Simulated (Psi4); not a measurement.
C₂H₅O, charge -1, singlet: the carbanion ⁻CH₂CH₂OH, not the ethoxide ion, at the geometry of ethanol with one methyl hydrogen taken away and nothing relaxed (a gas-phase anion, which may not be bound at this level).

Input for Psi4:
```
memory 2 GB

molecule {
-1 1
C     1.12145800   -0.48206800    0.00000000
C    -0.04672300    0.47777600    0.00000000
O    -1.23680600   -0.30935500    0.00000000
H    -1.99334600    0.29984000    0.00000000
H    -0.00416600    1.12582200    0.88693300
H    -0.00416600    1.12582200   -0.88693300
H     1.08187600   -1.11892000    0.88588100
H     1.08187600   -1.11892000   -0.88588100
}

set {
  basis 3-21g
}

energy('r2scan')
print_variables()
```

**Question.** Estimate the nuclear repulsion energy that R2SCAN/3-21G run with Psi4 returns for this input.

**Answer.** 75.0341 Eh

**Question.** What is the computed number of basis functions (R2SCAN/3-21G)?

**Answer.** 37

**Question.** Estimate the total energy that R2SCAN/3-21G returns for this input.

**Answer.** -153.3694 Eh

A gas-phase anion may not be bound at this level; its values then depend on the basis.
